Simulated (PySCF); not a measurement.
Ge(F)3(Vi), SMILES C=[CH][Ge]([F])([F])[F] (CAM-B3LYP/def2-SVP optimised geometry):

```
9

C     -0.378    -2.387    -2.314
C     -1.257    -1.836    -1.477
Ge    -0.621    -0.823     0.000
F     -1.096     0.823     0.000
F     -1.100    -1.409     1.537
F      1.096    -0.823     0.000
H      0.700    -2.274    -2.171
H     -0.705    -2.976    -3.176
H     -2.335    -1.951    -1.622
```

Method: CAM-B3LYP/def2-TZVP run with PySCF 2.14.0.

Problem. What are the frontier orbital energies and the dipole moment?

Solution. HOMO-2 -13.18 eV, HOMO-1 -11.63 eV, HOMO -10.64 eV, LUMO -0.39 eV, LUMO+1 0.93 eV; dipole moment 3.94 D.

On the same geometry PySCF with PBE/def2-TZVP gives HOMO-2 -9.45 eV, HOMO-1 -8.68 eV, HOMO -8.07 eV, LUMO -2.52 eV, LUMO+1 -1.20 eV; dipole moment 3.72 D.

Meta-Löwdin charges at CAM-B3LYP/def2-TZVP: C1 -0.17, C2 -0.36, Ge3 1.59, F4 -0.49, F5 -0.49, F6 -0.50, H7 0.14, H8 0.14, H9 0.15.
